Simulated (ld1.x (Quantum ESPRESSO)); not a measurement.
Logarithmic derivatives: bromine, ultrasoft

ld1.x (Quantum ESPRESSO) 7.5 input, shortened:

```
&input
   title='Br', zed=35., rel=1, dft='PZ', iswitch=3,
   config='[Ar] 3d10 4s2 4p4'
 /
 &inputp
   pseudotype=3, tm=.true., lloc=-2, rcloc=0.75,
   nlcc=.true.,
   which_augfun='PSQ', rmatch_augfun=0.70
 /
6
3S  1  0   2.00   0.00  0.75  0.90  0.0
4S  2  0   2.00   0.00  0.75  0.90  0.0
3P  2  1   6.00   0.00  0.75  0.85  0.0
4P  3  1   4.00   0.00  0.75  0.85  0.0
3D  3  2  10.00   0.00  0.90  1.15  0.0
3D  3  2   0.00  -3.85  0.90  1.15  0.0
 &test
   configts(1)='3s2 3p6 3d10 4s2 4p4'
 /
```

The phase is arctan(r·u′/u) with u = r·R(r), unwrapped; energies in Ry, scanned from -20 to 5 Ry. A pole is an energy at which the radial function vanishes at the test radius. The pseudo phase is shifted by a multiple of π to meet the all-electron one at the reference energy, and phase errors are pseudo minus all-electron; the curves can meet again beyond the range given. Levels narrower than the energy grid can be missing from the lists of poles.

```
channel  radius (bohr)  reference energy (Ry)  poles, all-electron  poles, pseudo  unbroken range about the reference energy with phases within 0.05 rad  phase error 1 Ry above the reference energy (rad)
      s           1.25                  -2.25               -17.98         -17.98                                                        the whole range                                             +0.002
      p           1.25                  -1.30               -13.16         -13.16                                                        the whole range                                             -0.000
      d           1.25                  -5.75                -5.09          -5.09                                                              below 4.2                                             +0.000
```

The ghost test of this file was not conclusive. Its overlap operator is not positive definite in a basis up to 400 Ry (lowest eigenvalue s -0.11), so the file is unfit for use: the generalised eigenproblem breaks down once the basis is large enough, and its test numbers describe a broken file.

Phases in the d channel:

```
E (Ry)  all-electron  pseudo
-20.00         1.382   1.382
-19.52         1.380   1.379
-19.04         1.377   1.376
-18.56         1.374   1.373
-18.08         1.371   1.370
-17.60         1.367   1.367
-17.12         1.364   1.364
-16.64         1.361   1.360
-16.16         1.357   1.356
-15.68         1.353   1.352
-15.20         1.348   1.348
-14.72         1.343   1.343
-14.24         1.339   1.338
-13.76         1.333   1.333
-13.28         1.327   1.327
-12.80         1.321   1.320
-12.32         1.314   1.313
-11.84         1.306   1.305
-11.36         1.297   1.296
-10.88         1.287   1.286
-10.40         1.275   1.274
 -9.92         1.261   1.260
 -9.44         1.244   1.243
 -8.96         1.222   1.222
 -8.48         1.194   1.193
 -8.00         1.152   1.152
 -7.52         1.086   1.086
 -7.04         0.959   0.959
 -6.56         0.614   0.614
 -6.08        -0.556  -0.556
 -5.60        -1.341  -1.340
 -5.12        -1.563  -1.563
 -4.64        -1.662  -1.662
 -4.16        -1.720  -1.720
 -3.68        -1.762  -1.762
 -3.20        -1.794  -1.794
 -2.72        -1.823  -1.823
 -2.24        -1.850  -1.850
 -1.76        -1.876  -1.876
 -1.28        -1.903  -1.903
 -0.80        -1.931  -1.932
 -0.32        -1.962  -1.963
  0.16        -1.997  -1.999
  0.64        -2.037  -2.039
  1.12        -2.083  -2.087
  1.60        -2.138  -2.143
  2.08        -2.205  -2.214
  2.56        -2.289  -2.302
  3.04        -2.396  -2.414
  3.52        -2.532  -2.561
  4.00        -2.707  -2.749
  4.48        -2.925  -2.983
  4.96        -3.176  -3.249
```

The calculation behind this took 4 s of wall time on one thread (processor not recorded).
